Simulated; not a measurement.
Values are calculated unless marked as measured or tabulated.
The nuclear charge of neutral francium is varied continuously with 87 electrons held in [Rn] 7s1. Level of theory: Dirac Kohn-Sham, PBE, spin-unpolarised, spherical densities, finite nucleus; Fermi nuclear charge, rms radius 5.6951 fm (a radial shooting solver on a logarithmic mesh with Libxc functionals). By the Hellmann-Feynman theorem dE/dZ = E(electron-nucleus)/Z, the electronic potential at the nucleus (averaged over a nucleus of fixed radius).

Z     E (hartree)  E(electron-nucleus)/Z (hartree)   HOMO  e(HOMO) (eV)  <r> HOMO (bohr)
86.8  -24176.0067                         -710.539  7s1/2        -1.298            5.996
86.9  -24247.1294                         -711.916  7s1/2        -1.722            5.740
87    -24318.3899                         -713.294  7s1/2        -2.170            5.523
87.1  -24389.7883                         -714.674  7s1/2        -2.642            5.336
87.2  -24461.3247                         -716.055  7s1/2        -3.134            5.172
87.3  -24532.9993                         -717.437  7s1/2        -3.645            5.027
87.4  -24604.8121                         -718.820  7s1/2        -4.175            4.896
87.5  -24676.7634                         -720.205  7s1/2        -4.722            4.777
87.6  -24748.8533                         -721.592  7s1/2        -5.286            4.668
87.7  -24821.0819                         -722.980  7s1/2        -5.865            4.568
87.8  -24893.4493                         -724.370  7s1/2        -6.460            4.476
87.9  -24965.9558                         -725.761  7s1/2        -7.069            4.390
88    -25038.6016                         -727.154  7s1/2        -7.692            4.309

The central difference of E at Z = 87 is -713.295 hartree, to compare with the third column; the second derivative is -13.8 hartree.

Cost: 13 timed runs behind this needed 0.17 to 0.18 s of wall time each (median 0.18 s), on one thread (processor not recorded).
